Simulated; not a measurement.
Sm5+, configuration [Xe] 4f3. All-electron calculation, scalar-relativistic Kohn-Sham, PBE, spin-unpolarised, spherical densities, finite nucleus; Fermi nuclear charge, rms radius 5.0819 fm. Program: a radial shooting solver on a logarithmic mesh with Libxc functionals.

X-ray form factor f0, the Fourier transform of the density (f0(0) = 57):

sin(theta)/lambda (1/angstrom)  f0 (electrons)
0.05                                    56.451
0.1                                     54.884
0.15                                    52.522
0.2                                     49.660
0.25                                    46.592
0.3                                     43.558
0.4                                     38.116
0.5                                     33.702
0.6                                     30.092
0.8                                     24.403
1                                       20.314
1.25                                    17.002
1.5                                     14.761
2                                       11.063

Time and hardware: the calculation behind this took 0.12 s of wall time on one thread (processor not recorded).
